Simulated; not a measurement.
Results of a calculation; reference values are marked as such.
Species: Th LXXXIII. Configuration: [He] 2s2 2p4.

Level of theory: scalar-relativistic Kohn-Sham, BLYP, spin-polarised, spherical densities, finite nucleus; open shells are filled with parallel spins first (spin-orbit coupling, left out, can overturn this in heavy ions); Fermi nuclear charge, rms radius 5.7848 fm (a radial shooting solver on a logarithmic mesh with Libxc functionals).

Energy parts (eV):
total: -417456.11
kinetic: 520185.08
electron-nucleus: -952936.75
Hartree: 19318.69
exchange-correlation: -4023.14

Orbitals (lengths in bohr, moments of r in powers of bohr; r(max) is where P^2 peaks):
orbital  occ.  eigenvalue (eV)    r(max)
1s up       1        -119313.3  0.008447
1s down     1        -119272.2  0.008445
2s up       1        -28957.16   0.04933
2s down     1        -28888.11   0.04935
2p up       3        -25730.89   0.04162
2p down     1        -25652.60   0.04166

The highest occupied level is 2p down at -25653 eV. Summed over all electrons, <r^2> = 0.02240 bohr^2, which gives a Langevin (diamagnetic) susceptibility term of -0.0177 x 10^-6 cm^3/mol. Spin moment in Bohr magnetons: 2. For comparison, the ionisation energy in NIST's Atomic Spectra Database is 24940 eV (theoretical). In exact Kohn-Sham theory the highest level is minus the ionisation energy, but local and semilocal functionals leave it too shallow, through self-interaction and a potential that decays too fast; potentials with the right tail come closer. The electron density at the nucleus is 5.548e+06 e/bohr^3 (large components only). The density falls to 0.001 e/bohr^3 at r = 0.25 bohr. The spin density at the nucleus is -630 e/bohr^3 (1s -1529, 2s 899).

Run time: the calculation behind this took 0.08 s of wall time on one thread (processor not recorded).
